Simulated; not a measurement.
All-electron atom: Tb3+ in [Xe] 4f6 6p2 (not the ground configuration).

All-electron calculation, Dirac Kohn-Sham, PBE, spin-unpolarised, spherical densities, finite nucleus; open shells are shared between the two j in proportion to 2j + 1; Fermi nuclear charge, rms radius 5.06 fm. Program: a radial shooting solver on a logarithmic mesh with Libxc functionals.

Energy parts (eV):
| part | energy |
|---|---|
| total | -318766.77 |
| kinetic | 348604.09 |
| electron-nucleus | -781217.96 |
| Hartree | 120780.89 |
| exchange-correlation | -6933.78 |

Orbitals (lengths in bohr, moments of r in powers of bohr):
orbital,occ.,eigenvalue (eV),<1/r>,<r^4>
1s1/2,2,-51852.82,73.09,1.064e-06
2s1/2,2,-8641.409,17.47,0.0001676
2p1/2,2,-8214.990,17.45,0.0001034
2p3/2,4,-7468.632,15.35,0.0001371
3s1/2,2,-1965.827,6.376,0.006470
3p1/2,2,-1780.347,6.291,0.005863
3p3/2,4,-1626.328,5.758,0.007236
3d3/2,4,-1306.574,5.637,0.005201
3d5/2,6,-1273.000,5.505,0.005550
4s1/2,2,-437.2723,2.678,0.1558
4p1/2,2,-364.3747,2.574,0.1755
4p3/2,4,-329.5302,2.394,0.2154
4d3/2,4,-209.1880,2.183,0.2957
4d5/2,6,-202.7969,2.139,0.3154
4f5/2,2.57143,-58.8864,1.693,1.035
4f7/2,3.42857,-57.9093,1.677,1.078
5s1/2,2,-93.0119,1.078,4.321
5p1/2,2,-71.2397,0.9773,6.339
5p3/2,4,-65.5022,0.9173,7.823
5d3/2,0,-35.1576,0.7021,23.69
5d5/2,0,-34.4661,0.6896,25.25
5f5/2,0,-12.8707,0.3374,362.8
5f7/2,0,-12.8372,0.3363,367.3
6s1/2,0,-28.6016,0.4557,109.5
6p1/2,0.666667,-22.9627,0.4016,177.5
6p3/2,1.33333,-21.9075,0.3846,206.9
7p1/2,0,-10.8736,0.2235,2004

The highest occupied level is 6p3/2 at -21.907 eV. The configuration is held as typed, so some empty levels lie below it. The density falls to 0.001 e/bohr^3 at r = 4.65 bohr.

Time and hardware: the run behind this took 0.17 s (wall time) on one thread (processor not recorded).
